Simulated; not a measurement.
Pu3+, configuration [Rn] 5f5 (the NIST ground configuration). Method: scalar-relativistic Kohn-Sham, HCTH/407, spin-polarised, spherical densities, point nucleus; open shells are filled with parallel spins first (spin-orbit coupling, left out, can overturn this in heavy ions); computed with a radial shooting solver on a logarithmic mesh with Libxc functionals.

Unscreened Slater integrals over Kohn-Sham orbitals (cm^-1). They are taken over the spin-up orbitals. Empty in this configuration: 6d.

| integral | value |
|---|---|
| F0(5f,5f) | 158030 |
| F2(5f,5f) | 78626 |
| F4(5f,5f) | 51210 |
| F6(5f,5f) | 37529 |
| F0(5f,6p) | 130080 |
| F2(5f,6p) | 59371 |
| G2(5f,6p) | 40520 |
| G4(5f,6p) | 29868 |
| F0(5f,6s) | 147830 |
| G3(5f,6s) | 48213 |
| F0(5f,5d) | 185700 |
| F2(5f,5d) | 87430 |
| F4(5f,5d) | 56061 |
| G1(5f,5d) | 103100 |
| G3(5f,5d) | 63630 |
| G5(5f,5d) | 45376 |
| F0(5f,6d) | 98938 |
| F2(5f,6d) | 34942 |
| F4(5f,6d) | 19125 |
| G1(5f,6d) | 20334 |
| G3(5f,6d) | 15576 |
| G5(5f,6d) | 11842 |
| F0(6p,6p) | 116840 |
| F2(6p,6p) | 64202 |
| F0(6p,6s) | 127020 |
| G1(6p,6s) | 79395 |
| F0(6p,5d) | 142090 |
| F2(6p,5d) | 47868 |
| G1(6p,5d) | 14087 |
| G3(6p,5d) | 13510 |
| F0(6p,6d) | 93743 |
| F2(6p,6d) | 45574 |
| G1(6p,6d) | 49788 |
| G3(6p,6d) | 31479 |
| F0(6s,6s) | 141980 |
| F0(6s,5d) | 166820 |
| G2(6s,5d) | 29067 |
| F0(6s,6d) | 97885 |
| G2(6s,6d) | 24840 |
| F0(5d,5d) | 234540 |
| F2(5d,5d) | 124330 |
| F4(5d,5d) | 84750 |
| F0(5d,6d) | 103940 |
| F2(5d,6d) | 23828 |
| F4(5d,6d) | 10302 |
| G0(5d,6d) | 4299.7 |
| G2(5d,6d) | 5623.1 |
| G4(5d,6d) | 4831.8 |
| F0(6d,6d) | 81636 |
| F2(6d,6d) | 43967 |
| F4(6d,6d) | 29574 |

Derived for the open shells (J is the average intra-shell exchange parameter used in DFT+U). 5f: F4/F2 = 0.651, F6/F2 = 0.477, J = (286 F2 + 195 F4 + 250 F6)/6435 = 6504 cm^-1.

The run behind this took 0.51 s (wall time) on one thread of Arm Neoverse N1. The host was shared with other jobs, which can slow a run.
